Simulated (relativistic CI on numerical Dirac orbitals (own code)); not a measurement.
Radial Dirac CI calculation of Lv³⁺.

Command:

```sh
python run_levels.py task.json out
```

Input:

```
atom Lv  Z=116  charge=3  electrons=113
nucleus A=293  rms_radius_fm=6.1226
hamiltonian dirac-coulomb  breit=on  qed=on  c_scale=1
orbitals kli  potential=per-configuration
slater_scale 1
correlation none
mixing on
grid step=0.0125 r_max=98.4
scf mixing=0.4 start=green max_iterations=150 tolerance=2e-08 node_fill=0.05
configurations
  [Rn] 5f14 6d10 7s2 7p
  [Rn] 5f14 6d10 7s2 7d
  [Rn] 5f14 6d10 7s 7p2
  [Rn] 5f14 6d10 7s2 8s
  [Rn] 5f14 6d10 7s2 7f
end
```

Output:

```
SCF 1: [Rn] 5f14 6d10 7s2 7p
 iter      energy (Ha)   residual   last orbital (Ha)
    1    -52113.243315   3.86e+00     -1.90284
    2    -52193.122277   1.79e+00     -1.28345
    3    -52203.190928   5.82e-01     -1.11688
    4    -52204.427106   1.46e-01     -1.12203
    5    -52204.464452   3.77e-02     -1.10637
    6    -52204.466589   1.24e-02     -1.09836
    7    -52204.471867   8.67e-03     -1.10180
    8    -52204.470235   7.95e-04     -1.10052
    9    -52204.470113   5.17e-05     -1.10031
   10    -52204.470099   7.10e-06     -1.10030
   11    -52204.470100   6.27e-07     -1.10030
   12    -52204.470100   5.99e-08     -1.10030
   13    -52204.470100   8.72e-10     -1.10030
SCF 2: [Rn] 5f14 6d10 7s2 7d
 iter      energy (Ha)   residual   last orbital (Ha)
    1    -52113.302326   3.86e+00     -1.07969
    2    -52192.584911   1.79e+00     -0.76197
    3    -52202.661754   5.82e-01     -0.68166
    4    -52203.893362   1.39e-01     -0.67679
    5    -52203.926070   3.60e-02     -0.67045
    6    -52203.928980   1.17e-02     -0.66646
    7    -52203.933344   6.23e-03     -0.66749
    8    -52203.932027   2.28e-04     -0.66707
    9    -52203.932127   7.89e-06     -0.66704
   10    -52203.932122   1.62e-05     -0.66704
   11    -52203.932126   1.24e-06     -0.66704
   12    -52203.932126   3.47e-08     -0.66704
   13    -52203.932126   2.48e-09     -0.66704
SCF 3: [Rn] 5f14 6d10 7s 7p2
 iter      energy (Ha)   residual   last orbital (Ha)
    1    -52113.089443   3.86e+00     -1.90284
    2    -52192.470570   1.79e+00     -1.28675
    3    -52202.538065   5.83e-01     -1.12436
    4    -52203.770518   1.42e-01     -1.13343
    5    -52203.805474   3.70e-02     -1.11808
    6    -52203.808204   1.23e-02     -1.11031
    7    -52203.813097   7.82e-03     -1.11383
    8    -52203.811648   5.62e-04     -1.11258
    9    -52203.811582   4.50e-05     -1.11241
   10    -52203.811569   7.42e-06     -1.11241
   11    -52203.811571   4.65e-07     -1.11241
   12    -52203.811571   4.17e-08     -1.11241
   13    -52203.811571   9.99e-10     -1.11241
SCF 4: [Rn] 5f14 6d10 7s2 8s
 iter      energy (Ha)   residual   last orbital (Ha)
    1    -52113.715110   3.86e+00     -1.08487
    2    -52192.641409   1.79e+00     -0.84772
    3    -52202.757233   5.78e-01     -0.77397
    4    -52203.979049   1.38e-01     -0.76898
    5    -52204.011473   3.41e-02     -0.76309
    6    -52204.013987   1.17e-02     -0.75957
    7    -52204.018085   4.32e-03     -0.76042
    8    -52204.017155   1.07e-04     -0.76016
    9    -52204.017208   5.27e-06     -0.76013
   10    -52204.017203   1.65e-05     -0.76013
   11    -52204.017207   8.62e-07     -0.76013
   12    -52204.017207   2.54e-08     -0.76013
   13    -52204.017207   1.76e-09     -0.76013
SCF 5: [Rn] 5f14 6d10 7s2 7f
 iter      energy (Ha)   residual   last orbital (Ha)
    1    -52113.578063   3.86e+00     -0.51918
    2    -52192.251233   1.79e+00     -0.41107
    3    -52202.373000   5.71e-01     -0.36263
    4    -52203.558900   1.40e-01     -0.36706
    5    -52203.607659   2.32e-02     -0.36118
    6    -52203.613151   8.17e-03     -0.36081
    7    -52203.616337   2.13e-03     -0.36120
    8    -52203.616884   1.58e-04     -0.36141
    9    -52203.616951   8.26e-05     -0.36139
   10    -52203.616944   8.82e-06     -0.36137
   11    -52203.616944   8.00e-07     -0.36137
   12    -52203.616944   1.44e-07     -0.36137
   13    -52203.616944   3.29e-08     -0.36137
   14    -52203.616944   3.08e-08     -0.36137
   15    -52203.616944   1.10e-08     -0.36137
orbital energies (Ha): 6s -8.0354  6p1/2 -6.4134  6p3/2 -4.1281  6d3/2 -2.1978  6d5/2 -1.9906  7s -1.8555  7p1/2 -1.4322  7p3/2 -1.1003
configuration averages (Ha): Dirac-Coulomb, Breit, QED
  7s2 7p                      -52204.470100   92.087770   64.570337
  7s2 7d                      -52203.932126   92.085866   64.569976
  7s 7p2                      -52203.811571   92.087172   64.567187
  7s2 8s                      -52204.017207   92.086432   64.570833
  7s2 7f                      -52203.616944   92.085437   64.569991
levels: no., configuration, term, J, E (cm-1), weight
   1 7s2 7p                 2P*  1/2              0.0  1.00
   2 7s2 7p                 2P*  3/2          78487.2  1.00
   3 7s 7p2                 4P   1/2          92430.0  0.66
   4 7s2 8s                 2S   1/2         150626.7  0.98
   5 7s 7p2                 4P   3/2         150745.9  0.86
   6 7s2 7d                 2D   5/2         159679.4  0.37
   7 7s2 7d                 2D   3/2         165139.1  0.82
   8 7s2 7d                 2D   5/2         177621.0  0.62
   9 7s 7p2                 2D   3/2         180474.4  0.58
  10 7s 7p2                 2P   1/2         182147.3  0.71
  11 7s2 7f                 2F*  7/2         238944.5  1.00
  12 7s2 7f                 2F*  5/2         239033.4  1.00
  13 7s 7p2                 2D   5/2         241257.6  0.50
  14 7s 7p2                 2P   3/2         262553.3  0.71
lowest total energy -52048.050403 Ha
end: converged
```

With so few configurations and no correlation, terms lie too far apart (by 10 to 50 % or more near neutrality), their order can be wrong, and levels of other configurations are missing.
